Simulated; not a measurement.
Ionisation ladder of gadolinium, from Gd XXIII to Gd XLIV. Each ion is in the ground configuration listed by NIST, and IE = E(next ion) - E(this ion). All-electron calculation, scalar-relativistic Kohn-Sham, BLYP, spin-polarised, spherical densities, finite nucleus; open shells are filled with parallel spins first (spin-orbit coupling, left out, can overturn this in heavy ions); Fermi nuclear charge, rms radius 5.1569 fm. Program: a radial shooting solver on a logarithmic mesh with Libxc functionals.

species         configuration  E (hartree)  IE, Delta-SCF (eV)  -e(HOMO) (eV)     HOMO  <r> HOMO (bohr)  IE, NIST (eV)       kind  error (eV)
Gd XXIII             [Kr] 4d6  -11070.0962              719.60         700.51  4d down            0.558            719     theory        +0.6
Gd XXIV              [Kr] 4d5  -11043.6514              769.25         749.41    4d up            0.551            761     theory        +8.3
Gd XXV               [Kr] 4d4  -11015.3819              809.87         789.78    4d up            0.545            810     theory        -0.1
Gd XXVI              [Kr] 4d3  -10985.6198              850.96         830.66    4d up            0.540            851     theory        0.0
Gd XXVII             [Kr] 4d2  -10954.3475              892.49         871.98    4d up            0.534            895     theory        -2.5
Gd XXVIII            [Kr] 4d1  -10921.5493              934.37         913.71    4d up            0.529            937     theory        -2.6
Gd XXIX                  [Kr]  -10887.2118              1114.5         1093.8       4p            0.518           1100     theory       +14.5
Gd XXX      [Ar] 3d10 4s2 4p5  -10846.2565              1156.8         1136.2  4p down            0.515           1142     theory       +14.8
Gd XXXI     [Ar] 3d10 4s2 4p4  -10803.7455              1198.9         1178.4  4p down            0.511           1189     theory        +9.9
Gd XXXII    [Ar] 3d10 4s2 4p3  -10759.6864              1253.5         1232.0    4p up            0.507           1233     theory       +20.5
Gd XXXIII   [Ar] 3d10 4s2 4p2  -10713.6212              1297.5         1276.0    4p up            0.503           1321     theory       -23.5
Gd XXXIV    [Ar] 3d10 4s2 4p1  -10665.9407              1340.9         1319.9    4p up            0.500           1368     theory       -27.1
Gd XXXV         [Ar] 3d10 4s2  -10616.6623              1489.9         1469.0       4s            0.486           1481     theory        +8.9
Gd XXXVI        [Ar] 3d10 4s1  -10561.9099              1540.0         1518.4    4s up            0.483         1532.3  semi-emp.        +7.7
Gd XXXVII           [Ar] 3d10  -10505.3174              2633.8         2583.8       3d            0.214           2621     theory       +12.8
Gd XXXVIII           [Ar] 3d9  -10408.5262              2736.9         2686.3  3d down            0.212           2720     theory       +16.9
Gd XXXIX             [Ar] 3d8  -10307.9461              2841.1         2790.0  3d down            0.210           2827     theory       +14.1
Gd XL                [Ar] 3d7  -10203.5362              2946.4         2894.8  3d down            0.208           2941     theory        +5.4
Gd XLI               [Ar] 3d6  -10095.2598              3052.4         3000.4  3d down            0.206           3050     theory        +2.4
Gd XLII              [Ar] 3d5   -9983.0860              3190.2         3136.2    3d up            0.204           3160     theory       +30.2
Gd XLIII             [Ar] 3d4   -9865.8465              3301.4         3246.9    3d up            0.202           3312     theory       -10.6
Gd XLIV              [Ar] 3d3   -9744.5206              3413.7         3358.6    3d up            0.200           3424     theory       -10.3

Reference values: NIST Atomic Spectra Database (exp. = measured, semi-emp. = semi-empirical, theory = theoretical value adopted there). The ionisation energy per charge of the ion left behind rises most, in proportion, at Gd XXXVII ([Ar] 3d10), from 42.777 to 71.184 eV. Open shells are spherical and high-spin; term and fine-structure splittings are not resolved. Spin-orbit splitting is averaged out at the scalar-relativistic level.

Run times: 23 timed runs behind this took 0.13 to 0.21 s of wall time each (median 0.17 s), on one thread (processor not recorded).
